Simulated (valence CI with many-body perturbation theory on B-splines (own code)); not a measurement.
Forbidden lines of Cm13+

Calculated by valence CI with perturbative core correlation (CI+MBPT): five valence electrons over a frozen Dirac-Fock core [Xe] 4f14 5d10, a basis of 7 s, 7 p, 7 d, 7 f, 4 g, 2 h functions for each j, with the one-electron correlation potential Σ1 (screened to all orders), the two-electron term Σ2, the three-electron term Σ3, Breit, model QED; selected single and double excitations, second order for the rest, scaled by the run's own slope (own B-spline code, finite nucleus).

No measured levels were compared; by estimate terms of the open shell hold to a few per cent of their energy, and close levels can change places; configurations with another count of f electrons can be misplaced by thousands of cm⁻¹. Core correlation moves these levels by up to 31000 cm⁻¹, and in measured spectra 5 to 20 % of such shifts remained as error; rates that hang on mixing are uncertain with them. Among the levels kept, up to 910 cm⁻¹ of a level comes from second order outside the variational space, and about a tenth of that is noise between levels of different J, which matters for small intervals. Only levels of the ground parity were solved; by the run's estimate the other parity begins above the list, which can be wrong where configurations are misplaced.

Lines 51 to 100 of 120 in falling wavelength, among levels below 192010 cm⁻¹, chosen from the decays that carry over 1 % of a level's rate. Wavelengths and rates use the calculated energies, so an error of 2000 cm⁻¹ moves a line at 2966 Å by 5.9 % and its rate by three times that or more. Electric multipoles are in the length gauge, E1 and E2 with the static RPA response of the core. S is in atomic units (e²a₀⁴ for E2 and M2, e²a₀⁶ for E3), for M1 in squared Bohr magnetons. Weak lines are less certain than strong ones. Lines between different terms over intervals too small for the method are left out, as are lines whose strength nearly cancels.

Levels are named by their leading jj configuration (3d3/2^4 stands for four electrons in 3d with j = 3/2), which in mixed levels can hold well under half, so a name can repeat and another be missing. Letters in brackets count levels of one name in rising energy.

| λ vac (Å) | Upper | Lower | Type | A (s⁻¹) | S (a.u.) |
| --- | --- | --- | --- | --- | --- |
| 2966 | (5f7/2^2 6s^2 6p1/2) J=5/2 | (5f5/2 5f7/2 6s^2 6p1/2) J=5/2 [a] | M1 | 5.96e+01 | 3.46e-01 |
| 2943 | (5f7/2^2 6s^2 6p1/2) J=3/2 | (6s^2 6p1/2^2 6p3/2) J=3/2 | M1 | 1.12e+02 | 4.24e-01 |
| 2916 | (5f7/2^2 6s^2 6p1/2) J=11/2 | (5f5/2^2 6s^2 6p1/2) J=9/2 | M1 | 1.23e+01 | 1.36e-01 |
| 2804 | (5f5/2 5f7/2 6s^2 6p1/2) J=3/2 [b] | (5f5/2^2 6s^2 6p1/2) J=3/2 | M1 | 1.88e+01 | 6.13e-02 |
| 2758 | (5f7/2^2 6s^2 6p1/2) J=5/2 | (5f5/2 5f7/2 6s^2 6p1/2) J=7/2 [a] | M1 | 5.21e+01 | 2.43e-01 |
| 2728 | (5f7/2^2 6s^2 6p1/2) J=1/2 | (5f5/2 5f7/2 6s^2 6p1/2) J=3/2 [b] | M1 | 1.48e+02 | 2.23e-01 |
| 2658 | (5f5/2 5f7/2 6s^2 6p1/2) J=3/2 [b] | (5f5/2^2 6s^2 6p1/2) J=5/2 | M1 | 7.97e+00 | 2.22e-02 |
| 2273 | (5f7/2^2 6s^2 6p1/2) J=3/2 | (5f5/2^2 6s^2 6p1/2) J=3/2 | M1 | 1.43e+01 | 2.49e-02 |
| 2237 | (5f7/2^2 6s^2 6p1/2) J=1/2 | (5f5/2 5f7/2 6s^2 6p1/2) J=1/2 | M1 | 1.78e+02 | 1.48e-01 |
| 2226 | (5f7/2^2 6s^2 6p1/2) J=5/2 | (5f5/2^2 6s^2 6p1/2) J=3/2 | M1 | 7.28e+00 | 1.79e-02 |
| 2143 | (5f7/2^2 6s^2 6p1/2) J=9/2 | (5f5/2^2 6s^2 6p1/2) J=9/2 | M1 | 6.96e+00 | 2.54e-02 |
| 2134 | (5f7/2^2 6s^2 6p1/2) J=5/2 | (5f5/2^2 6s^2 6p1/2) J=5/2 | M1 | 5.48e+00 | 1.18e-02 |
| 2119 | (5f7/2^2 6s^2 6p1/2) J=1/2 | (5f5/2 5f7/2 6s^2 6p1/2) J=3/2 [a] | M1 | 7.90e+01 | 5.58e-02 |
| 2072 | (5f5/2^2 6s^2 6p1/2) J=9/2 | (5f7/2 6s^2 6p1/2^2) J=7/2 | M1 | 3.94e-01 | 1.30e-03 |
| 1982 | (5f5/2 5f7/2 6s^2 6p1/2) J=11/2 [b] | (5f5/2^2 6s^2 6p1/2) J=9/2 | M1 | 1.82e+01 | 6.31e-02 |
| 1656 | (5f5/2^2 6s^2 6p1/2) J=5/2 | (5f7/2 6s^2 6p1/2^2) J=7/2 | M1 | 1.20e+01 | 1.21e-02 |
| 1623 | (5f5/2^2 6s^2 6p1/2) J=7/2 | (5f7/2 6s^2 6p1/2^2) J=7/2 | M1 | 1.08e+01 | 1.38e-02 |
| 1605 | (5f7/2^2 6s^2 6p1/2) J=1/2 | (6s^2 6p1/2^2 6p3/2) J=3/2 | M1 | 1.42e+02 | 4.35e-02 |
| 1604 | (5f5/2^2 6s^2 6p1/2) J=3/2 | (5f7/2 6s^2 6p1/2^2) J=7/2 | E2 | 1.30e+01 | 4.94e-01 |
| 1475 | (5f5/2^2 6s^2 6p1/2) J=9/2 | (5f5/2 6s^2 6p1/2^2) J=5/2 | E2 | 3.35e+00 | 2.09e-01 |
| 1449 | (5f5/2 5f7/2 6s^2 6p1/2) J=9/2 [a] | (5f7/2 6s^2 6p1/2^2) J=7/2 | E2 | 5.84e+00 | 3.32e-01 |
| 1383 | (5f7/2^2 6s^2 6p1/2) J=1/2 | (5f5/2^2 6s^2 6p1/2) J=3/2 | M1 | 1.08e+02 | 2.12e-02 |
| 1382 | (6s^2 6p1/2^2 6p3/2) J=3/2 | (5f7/2 6s^2 6p1/2^2) J=7/2 | E2 | 2.71e+01 | 4.88e-01 |
| 1360 | (5f5/2 5f7/2 6s^2 6p1/2) J=5/2 [a] | (5f7/2 6s^2 6p1/2^2) J=7/2 | E2 | 1.11e+01 | 2.76e-01 |
| 1289 | (5f5/2 5f7/2 6s^2 6p1/2) J=9/2 [b] | (5f7/2 6s^2 6p1/2^2) J=7/2 | E2 | 4.36e+01 | 1.38e+00 |
| 1289 | (5f5/2 5f7/2 6s^2 6p1/2) J=9/2 [b] | (5f7/2 6s^2 6p1/2^2) J=7/2 | M1 | 2.14e+00 | 1.70e-03 |
| 1252 | (5f5/2^2 6s^2 6p1/2) J=5/2 | (5f5/2 6s^2 6p1/2^2) J=5/2 | E2 | 3.85e+01 | 6.33e-01 |
| 1252 | (5f5/2^2 6s^2 6p1/2) J=5/2 | (5f5/2 6s^2 6p1/2^2) J=5/2 | M1 | 1.70e+01 | 7.40e-03 |
| 1233 | (5f5/2^2 6s^2 6p1/2) J=7/2 | (5f5/2 6s^2 6p1/2^2) J=5/2 | E2 | 1.02e+02 | 2.07e+00 |
| 1233 | (5f5/2^2 6s^2 6p1/2) J=7/2 | (5f5/2 6s^2 6p1/2^2) J=5/2 | M1 | 5.51e+01 | 3.06e-02 |
| 1222 | (5f5/2^2 6s^2 6p1/2) J=3/2 | (5f5/2 6s^2 6p1/2^2) J=5/2 | E2 | 3.37e+01 | 3.28e-01 |
| 1222 | (5f5/2^2 6s^2 6p1/2) J=3/2 | (5f5/2 6s^2 6p1/2^2) J=5/2 | M1 | 1.90e+01 | 5.15e-03 |
| 1213 | (5f5/2 5f7/2 6s^2 6p1/2) J=7/2 [b] | (5f7/2 6s^2 6p1/2^2) J=7/2 | E2 | 7.49e+01 | 1.41e+00 |
| 1213 | (5f5/2 5f7/2 6s^2 6p1/2) J=7/2 [b] | (5f7/2 6s^2 6p1/2^2) J=7/2 | M1 | 4.73e+00 | 2.50e-03 |
| 1211 | (5f7/2^2 6s^2 6p1/2) J=11/2 | (5f7/2 6s^2 6p1/2^2) J=7/2 | E2 | 2.46e+01 | 6.88e-01 |
| 1143 | (5f5/2 5f7/2 6s^2 6p1/2) J=3/2 [a] | (5f7/2 6s^2 6p1/2^2) J=7/2 | E2 | 2.04e+01 | 1.42e-01 |
| 1129 | (5f5/2 5f7/2 6s^2 6p1/2) J=9/2 [a] | (5f5/2 6s^2 6p1/2^2) J=5/2 | E2 | 6.81e-01 | 1.12e-02 |
| 1105 | (5f5/2 5f7/2 6s^2 6p1/2) J=7/2 [a] | (5f5/2 6s^2 6p1/2^2) J=5/2 | M1 | 2.36e+02 | 9.43e-02 |
| 1103 | (5f5/2 5f7/2 6s^2 6p1/2) J=5/2 [b] | (5f7/2 6s^2 6p1/2^2) J=7/2 | M1 | 1.88e+02 | 5.62e-02 |
| 1103 | (5f5/2 5f7/2 6s^2 6p1/2) J=5/2 [b] | (5f7/2 6s^2 6p1/2^2) J=7/2 | E2 | 9.53e+01 | 8.33e-01 |
| 1091 | (5f7/2^2 6s^2 6p1/2) J=7/2 | (5f7/2 6s^2 6p1/2^2) J=7/2 | M1 | 2.37e+02 | 9.11e-02 |
| 1089 | (6s^2 6p1/2^2 6p3/2) J=3/2 | (5f5/2 6s^2 6p1/2^2) J=5/2 | E2 | 1.10e+02 | 6.03e-01 |
| 1075 | (5f5/2 5f7/2 6s^2 6p1/2) J=5/2 [a] | (5f5/2 6s^2 6p1/2^2) J=5/2 | M1 | 1.07e+02 | 2.95e-02 |
| 1075 | (5f5/2 5f7/2 6s^2 6p1/2) J=5/2 [a] | (5f5/2 6s^2 6p1/2^2) J=5/2 | E2 | 3.39e+00 | 2.60e-02 |
| 1053 | (5f7/2^2 6s^2 6p1/2) J=9/2 | (5f7/2 6s^2 6p1/2^2) J=7/2 | M1 | 5.72e+01 | 2.48e-02 |
| 1053 | (5f7/2^2 6s^2 6p1/2) J=9/2 | (5f7/2 6s^2 6p1/2^2) J=7/2 | E2 | 8.22e+00 | 9.52e-02 |
| 1030 | (5f5/2 5f7/2 6s^2 6p1/2) J=9/2 [b] | (5f5/2 6s^2 6p1/2^2) J=5/2 | E2 | 3.47e+00 | 3.59e-02 |
| 1020 | (5f5/2 5f7/2 6s^2 6p1/2) J=3/2 [b] | (5f7/2 6s^2 6p1/2^2) J=7/2 | E2 | 2.57e+02 | 1.02e+00 |
| 1013 | (5f5/2 5f7/2 6s^2 6p1/2) J=11/2 [b] | (5f7/2 6s^2 6p1/2^2) J=7/2 | E2 | 7.42e+01 | 8.48e-01 |
| 980.8 | (5f5/2 5f7/2 6s^2 6p1/2) J=7/2 [b] | (5f5/2 6s^2 6p1/2^2) J=5/2 | M1 | 6.28e+01 | 1.76e-02 |

The run behind this took 14 min of wall time on one thread of Intel Xeon at 2.3 GHz. The host was shared, so the time is rough.
